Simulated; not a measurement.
The hassium ion Hs13+, 95 electrons, occupied as [Rn] 5f9.

Method: non-relativistic Kohn-Sham, PBE, spin-polarised, spherical densities, point nucleus; open shells are filled with parallel spins first (spin-orbit coupling, left out, can overturn this in heavy ions); relativity is left out, which matters for an element this heavy; computed with a radial shooting solver on a logarithmic mesh with Libxc functionals.

Energy parts (eV):
| part | energy |
|---|---|
| total | -1020516.96 |
| kinetic | 1020357.37 |
| electron-nucleus | -2396189.68 |
| Hartree | 370435.12 |
| exchange-correlation | -15119.77 |

Orbitals (lengths in bohr, moments of r in powers of bohr; r(90%) holds 90 % of the orbital's charge):
| orbital | occ. | eigenvalue (eV) | <1/r> | <r^2> | r(90%) |
|---|---|---|---|---|---|
| 1s up | 1 | -140408.4 | 107.4 | 0.0002612 | 0.0248 |
| 1s down | 1 | -140408.4 | 107.4 | 0.0002612 | 0.0248 |
| 2s up | 1 | -25374.58 | 25.65 | 0.003964 | 0.0890 |
| 2s down | 1 | -25374.40 | 25.65 | 0.003964 | 0.0890 |
| 2p up | 3 | -24687.86 | 25.70 | 0.002898 | 0.0789 |
| 2p down | 3 | -24687.75 | 25.70 | 0.002898 | 0.0789 |
| 3s up | 1 | -6938.368 | 10.25 | 0.02330 | 0.208 |
| 3s down | 1 | -6936.511 | 10.25 | 0.02330 | 0.208 |
| 3p up | 3 | -6590.517 | 10.22 | 0.02109 | 0.201 |
| 3p down | 3 | -6588.794 | 10.22 | 0.02109 | 0.201 |
| 3d up | 5 | -5940.269 | 10.19 | 0.01572 | 0.179 |
| 3d down | 5 | -5938.970 | 10.19 | 0.01572 | 0.179 |
| 4s up | 1 | -2094.408 | 4.796 | 0.09893 | 0.421 |
| 4s down | 1 | -2093.666 | 4.797 | 0.09886 | 0.420 |
| 4p up | 3 | -1924.742 | 4.730 | 0.09768 | 0.421 |
| 4p down | 3 | -1923.966 | 4.731 | 0.09761 | 0.421 |
| 4d up | 5 | -1606.161 | 4.603 | 0.09324 | 0.418 |
| 4d down | 5 | -1605.271 | 4.604 | 0.09316 | 0.418 |
| 4f up | 7 | -1158.647 | 4.421 | 0.08022 | 0.400 |
| 4f down | 7 | -1157.263 | 4.421 | 0.08016 | 0.400 |
| 5s up | 1 | -677.6986 | 2.370 | 0.3743 | 0.811 |
| 5s down | 1 | -672.8776 | 2.372 | 0.3740 | 0.811 |
| 5p up | 3 | -604.1008 | 2.292 | 0.3936 | 0.836 |
| 5p down | 3 | -599.2584 | 2.293 | 0.3935 | 0.836 |
| 5d up | 5 | -470.5447 | 2.127 | 0.4406 | 0.894 |
| 5d down | 5 | -465.7049 | 2.127 | 0.4411 | 0.895 |
| 5f up | 7 | -299.8004 | 1.831 | 0.5618 | 1.03 |
| 5f down | 2 | -295.1679 | 1.827 | 0.5662 | 1.04 |
| 6s up | 1 | -270.2432 | 1.183 | 1.378 | 1.54 |
| 6s down | 1 | -268.3156 | 1.174 | 1.392 | 1.55 |
| 6p up | 3 | -242.1993 | 1.121 | 1.523 | 1.63 |
| 6p down | 3 | -240.5483 | 1.112 | 1.540 | 1.64 |

The highest occupied level is 6p down at -240.55 eV. For comparison, the ionisation energy in NIST's Atomic Spectra Database is 285 eV (theoretical). In exact Kohn-Sham theory the highest level is minus the ionisation energy, but local and semilocal functionals leave it too shallow, through self-interaction and a potential that decays too fast; potentials with the right tail come closer. Virial ratio -V/T = 2.00016.

Time and hardware: the run behind this took 0.24 s of wall time on one thread (processor not recorded).
